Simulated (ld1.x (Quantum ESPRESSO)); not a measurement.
**Reading a pseudo-wave (Cm)**

Columns: radius, all-electron u(r) and pseudo u(r) of the 7p shell (level -1.02 eV) of curium in the configuration [Xe] 4f14 5d10 5f7 6s2 6p6 6d2 7s1 7p0; PBEsol, scalar-relativistic, PAW scheme, ld1.x (Quantum ESPRESSO) 7.5.

```tsv
r (bohr)	all-electron	pseudo
0.150	-0.0124	0.0208
0.300	0.0540	0.0799
0.450	-0.0721	0.1679
0.600	-0.1001	0.2712
0.750	-0.0316	0.3739
0.900	0.0594	0.4604
1.050	0.1301	0.5183
1.200	0.1682	0.5393
1.350	0.1759	0.5215
1.500	0.1601	0.4680
1.650	0.1282	0.3866
1.800	0.0864	0.2880
1.950	0.0393	0.1834
2.100	-0.0097	0.0828
2.250	-0.0585	-0.0067
2.400	-0.1055	-0.0813
2.550	-0.1498	-0.1413
2.700	-0.1909	-0.1890
2.850	-0.2286	-0.2285
3.000	-0.2627	-0.2627
3.150	-0.2934	-0.2934
3.300	-0.3207	-0.3207
3.450	-0.3448	-0.3448
3.600	-0.3658	-0.3658
3.750	-0.3838	-0.3838
3.900	-0.3990	-0.3990
```

Task: How many radial nodes do the two functions have?

Result: The all-electron 7p function has n − l − 1 = 5 (the table is too coarse to show those close to the nucleus); the pseudo-wave has 1, since 1 lower shell of the same l stays in the valence.

Task: At about which radius was the pseudo-wave matched?

Result: 3.00 bohr, where the columns begin to agree (steps of 0.15 bohr).

Task: Is the pseudo-wave norm-conserving?

Result: No, it belongs to a PAW set: the norm inside the radius is not constrained, and the difference is carried by the augmentation charge.

Time and hardware: the calculation behind this took 2.6 s on one thread (processor not recorded).
